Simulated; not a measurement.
Intended: C2H3O2 (SMILES [CH2]C(=O)O), doublet (typed; the unrestricted solution is spin-contaminated), at a GFN2-xTB geometry, MP2/3-21G.

Input for the program:
Input:
```yaml
crystal:
  periodic: [false, false, false]
  atoms:
    - {symbol: C, position_ang: [-2.57225423, -0.50975296, 0.25015928]}
    - {symbol: C, position_ang: [0.01094571, 0.20307063, -0.01773559]}
    - {symbol: O, position_ang: [0.77863002, 2.36195891, -0.25891844]}
    - {symbol: O, position_ang: [1.60969283, -1.78968194, 0.01843401]}
    - {symbol: H, position_ang: [-3.06861313, -2.46640944, 0.45263533]}
    - {symbol: H, position_ang: [-4.00285114, 0.92813018, 0.24644563]}
    - {symbol: H, position_ang: [3.33273263, -1.19984241, -0.16974748]}
basis:
  gaussian:
    orbitals: 3-21G.json
magnetization: {spin_polarized: true, initial_magnetization: 1}
correlation: {method: mp2}
```
The basis file holds 3-21G in the JSON format of the Basis Set Exchange.

It wrote (shortened):

```
Functional definition: HF
496 factors; integrals over basis functions are off by at most 4.6e-4 eV
mean field evaluation 1: about -6077.1950 eV, gradient 6.6e1 eV
mean field evaluation 2: about -6077.1941 eV, gradient 6.6e1 eV
mean field evaluation 4: about -6106.3230 eV, gradient 2.5e1 eV
mean field evaluation 8: about -6115.8625 eV, gradient 7.3e0 eV
mean field evaluation 16: about -6126.7735 eV, gradient 3.3e0 eV
mean field evaluation 32: about -6127.5074 eV, gradient 2.1e-1 eV
mean field evaluation 64: about -6127.6949 eV, gradient 7.0e-2 eV
mean field evaluation 96: about -6112.9972 eV, gradient 3.3e1 eV
mean field evaluation 128: about -6125.1065 eV, gradient 1.0e1 eV
mean field evaluation 160: about -6129.6649 eV, gradient 2.6e-6 eV
mean field evaluation 192: about -6129.6649 eV, gradient 1.7e-6 eV
mean field evaluation 224: about -6129.5961 eV, gradient 1.5e-1 eV
mean field evaluation 256: about -6129.6644 eV, gradient 5.5e-2 eV
mean field evaluation 288: about -6129.6648 eV, gradient 3.0e-2 eV
mean field evaluation 320: about -6129.5536 eV, gradient 2.1e-4 eV
mean field evaluation 352: about -6129.5523 eV, gradient 1.2e-1 eV
mean field evaluation 384: about -6106.2990 eV, gradient 2.5e1 eV
mean field evaluation 416: about -6127.3187 eV, gradient 1.2e-1 eV
mean field -6129.66487505 eV, -225.2610293220 hartree, gradient 2.6e-6 eV, S^2 5.245592; 20 other end points of the search recorded, 0 dependent functions left out
4 core orbitals not correlated
reference -6129.66487505 eV, -225.2610293220 hartree; 12, 11 occupied and 26, 27 virtual orbitals, 496 factors
second order -4.56656251 eV of doubles, -0.00000000 eV of singles
Total energy: -6134.23143756 eV, -225.4288473988 hartree
```

Problem. What went wrong, and how is it mended?

Solution. Coordinates in bohr were typed under position_ang. The run ends without an error, but with the wrong result: -225.42885 Eh against -226.29507 Eh for the correct input (543.6 kcal/mol). Signs: <S^2> 5.25 in place of 0.87. Mend: convert them to ångström.
Input:
```diff
   atoms:
-    - {symbol: C, position_ang: [-2.57225423, -0.50975296, 0.25015928]}
-    - {symbol: C, position_ang: [0.01094571, 0.20307063, -0.01773559]}
-    - {symbol: O, position_ang: [0.77863002, 2.36195891, -0.25891844]}
-    - {symbol: O, position_ang: [1.60969283, -1.78968194, 0.01843401]}
-    - {symbol: H, position_ang: [-3.06861313, -2.46640944, 0.45263533]}
-    - {symbol: H, position_ang: [-4.00285114, 0.92813018, 0.24644563]}
-    - {symbol: H, position_ang: [3.33273263, -1.19984241, -0.16974748]}
+    - {symbol: C, position_ang: [-1.36117832, -0.26974965, 0.13237859]}
+    - {symbol: C, position_ang: [0.00579222, 0.10746035, -0.00938527]}
+    - {symbol: O, position_ang: [0.41203326, 1.24989483, -0.13701374]}
+    - {symbol: O, position_ang: [0.85181276, -0.94705890, 0.00975486]}
+    - {symbol: H, position_ang: [-1.62384014, -1.30516767, 0.23952430]}
+    - {symbol: H, position_ang: [-2.11821760, 0.49114534, 0.13041341]}
+    - {symbol: H, position_ang: [1.76360616, -0.63492926, -0.08982650]}
 basis:
```
